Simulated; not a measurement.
Single points on Pt(S2CMe)2 (C4H6PtS4).

```yaml
crystal:
  periodic: [false, false, false]
  atoms:
    - {symbol: Pt, position_ang: [-0.000272, 0.000457, 0.057985]}
    - {symbol: S, position_ang: [2.336221, 0.349222, 0.068784]}
    - {symbol: C, position_ang: [1.996776, 2.003418, 0.035249]}
    - {symbol: C, position_ang: [3.045222, 3.054114, -0.029905]}
    - {symbol: S, position_ang: [0.341237, 2.337920, 0.035574]}
    - {symbol: H, position_ang: [2.693824, 3.986402, 0.434292]}
    - {symbol: H, position_ang: [3.969622, 2.714763, 0.458432]}
    - {symbol: H, position_ang: [3.278808, 3.268278, -1.086504]}
    - {symbol: S, position_ang: [-2.336860, -0.348266, 0.044044]}
    - {symbol: C, position_ang: [-1.997013, -2.002913, 0.047591]}
    - {symbol: C, position_ang: [-3.044529, -3.054928, -0.010887]}
    - {symbol: S, position_ang: [-0.341831, -2.336929, 0.076800]}
    - {symbol: H, position_ang: [-2.691252, -3.985448, 0.455212]}
    - {symbol: H, position_ang: [-3.967611, -2.714395, 0.479332]}
    - {symbol: H, position_ang: [-3.282351, -3.271687, -1.066008]}
basis:
  gaussian: {orbitals: def2-TZVP, initial_orbitals: start.molden}
hamiltonian: {xc: r2scan, dispersion: d4}
scf: {omitted_lower_state_checks: [starts]}
output: {forces: true, orbitals: {seedname: orbitals}}
```

The file start.molden holds the orbitals of an earlier run on this structure, at another level or in another basis.

```sh
$ dft run in.yaml --threads 4 --pin off --events-out ev --progress --plain --max-ram 8704MiB
```

Output, abridged:

```
Functional definition: r2SCAN
  name "r2SCAN"
  cite "Furness, Kaplan, Ning, Perdew & Sun, J. Phys. Chem. Lett. 11, 8208 (2020) doi:10.1021/acs.jpclett.0c02405"
  cite "Furness, Kaplan, Ning, Perdew & Sun, J. Phys. Chem. Lett. 11, 9248 (2020) doi:10.1021/acs.jpclett.0c03077"
  parent r2scan
  parameter k0 = 0.174
  parameter k1 = 0.065
  parameter a1 = 4.9479
  exchange = r2scan_x(k0 = k0, k1 = k1, a1 = a1)
  correlation = r2scan_c
these checks for a lower state are left out or cut short: starts
2424 factors; their error is unknown
mean field evaluation 1: about -50837.9049 eV, gradient 1.2e1 eV
mean field evaluation 2: about -50838.0185 eV, gradient 2.1e-1 eV
mean field evaluation 4: about -50837.9710 eV, gradient 2.8e-3 eV
mean field -50837.97102081 eV, -1868.2609758004 hartree, gradient 1.9e-5 eV, S^2 0.000000; 0 other end points of the search recorded, 0 dependent functions left out
the calculation of the forces begins
reference -50837.97103604 eV, -1868.2609763601 hartree; 56, 56 occupied and 292, 292 virtual orbitals, 2424 factors
Total energy: -50838.13778311 eV, -1868.2671042020 hartree
Atom 0 at    -0.000272     0.000457     0.057985 Å, force     0.000579    -0.000623    -0.010497 eV/Å
Atom 1 at     2.336221     0.349222     0.068784 Å, force    -0.383726     0.075434     0.005766 eV/Å
Atom 2 at     1.996776     2.003418     0.035249 Å, force     0.056770     0.056439    -0.015703 eV/Å
Atom 3 at     3.045222     3.054114    -0.029905 Å, force     0.165741     0.166392     0.006439 eV/Å
Atom 4 at     0.341237     2.337920     0.035574 Å, force     0.076247    -0.383064     0.013618 eV/Å
Atom 5 at     2.693824     3.986402     0.434292 Å, force     0.089715    -0.213620    -0.118930 eV/Å
Atom 6 at     3.969622     2.714763     0.458432 Å, force    -0.211539     0.086680    -0.124649 eV/Å
Atom 7 at     3.278808     3.268278    -1.086504 Å, force    -0.043755    -0.039282     0.239481 eV/Å
Atom 8 at    -2.336860    -0.348266     0.044044 Å, force     0.382989    -0.075727     0.012621 eV/Å
Atom 9 at    -1.997013    -2.002913     0.047591 Å, force    -0.056323    -0.056977    -0.015274 eV/Å
Atom 10 at    -3.044529    -3.054928    -0.010887 Å, force    -0.166382    -0.165908     0.007431 eV/Å
Atom 11 at    -0.341831    -2.336929     0.076800 Å, force    -0.075889     0.383934     0.004786 eV/Å
Atom 12 at    -2.691252    -3.985448     0.455212 Å, force    -0.090046     0.213780    -0.119239 eV/Å
Atom 13 at    -3.967611    -2.714395     0.479332 Å, force     0.210618    -0.087182    -0.125085 eV/Å
Atom 14 at    -3.282351    -3.271687    -1.066008 Å, force     0.045001     0.039724     0.239235 eV/Å
Dipole moment:     0.000540    -0.000713    -0.054506 e Å
Checks for a lower state left out: starts
```

It took 14 s on 4 threads of Intel Xeon Platinum 8175M on a shared host, peak host memory 0.81 GiB.

As the first input, with `gaussian: {orbitals: def2-SVP, initial_orbitals: start.molden}`, `hamiltonian: {xc: pbe0, dispersion: d4}`, `output: {orbitals: {seedname: orbitals}}` (abridged; 4.7 s):

```
Functional definition: PBE0
mean field -50801.04826754 eV, -1866.9040896450 hartree, gradient 3.6e-5 eV, S^2 0.000000
Total energy: -50801.64194578 eV, -1866.9259069177 hartree
Checks for a lower state left out: starts
```

Geometry: PBE0-D4/def2-SVP.

In the def2 sets Pt takes a core potential; there is no spin–orbit coupling.
